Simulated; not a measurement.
Pu4+, configuration [Rn] 5f4. All-electron calculation, scalar-relativistic Kohn-Sham, PBE, spin-polarised, spherical densities, point nucleus; open shells are filled with parallel spins first (spin-orbit coupling, left out, can overturn this in heavy ions). Program: a radial shooting solver on a logarithmic mesh with Libxc functionals.

Unscreened Slater integrals over Kohn-Sham orbitals (hartree). They are taken over the spin-up orbitals. Empty in this configuration: 6d.

integral,value
"F0(5f,5f)",0.74354
"F2(5f,5f)",0.37357
"F4(5f,5f)",0.24453
"F6(5f,5f)",0.17964
"F0(5f,6p)",0.60769
"F2(5f,6p)",0.27735
"G2(5f,6p)",0.18435
"G4(5f,6p)",0.13729
"F0(5f,6s)",0.68696
"G3(5f,6s)",0.22224
"F0(5f,5d)",0.86392
"F2(5f,5d)",0.41208
"F4(5f,5d)",0.26566
"G1(5f,5d)",0.48882
"G3(5f,5d)",0.30235
"G5(5f,5d)",0.21587
"F0(5f,6d)",0.48025
"F2(5f,6d)",0.17447
"F4(5f,6d)",0.096243
"G1(5f,6d)",0.095894
"G3(5f,6d)",0.075948
"G5(5f,6d)",0.058524
"F0(6p,6p)",0.54367
"F2(6p,6p)",0.29946
"F0(6p,6s)",0.58859
"G1(6p,6s)",0.36982
"F0(6p,5d)",0.65879
"F2(6p,5d)",0.22556
"G1(6p,5d)",0.066648
"G3(6p,5d)",0.064185
"F0(6p,6d)",0.45160
"F2(6p,6d)",0.22560
"G1(6p,6d)",0.25002
"G3(6p,6d)",0.15906
"F0(6s,6s)",0.65367
"F0(6s,5d)",0.76639
"G2(6s,5d)",0.13426
"F0(6s,6d)",0.47209
"G2(6s,6d)",0.12920
"F0(5d,5d)",1.0705
"F2(5d,5d)",0.56790
"F4(5d,5d)",0.38731
"F0(5d,6d)",0.50441
"F2(5d,6d)",0.12421
"F4(5d,6d)",0.055387
"G0(5d,6d)",0.023145
"G2(5d,6d)",0.030457
"G4(5d,6d)",0.026271
"F0(6d,6d)",0.40013
"F2(6d,6d)",0.21820
"F4(6d,6d)",0.14827

Derived for the open shells (J is the average intra-shell exchange parameter used in DFT+U). 5f: F4/F2 = 0.655, F6/F2 = 0.481, J = (286 F2 + 195 F4 + 250 F6)/6435 = 0.03099 hartree.

Cost: the calculation behind this took 0.32 s on one thread (processor not recorded).
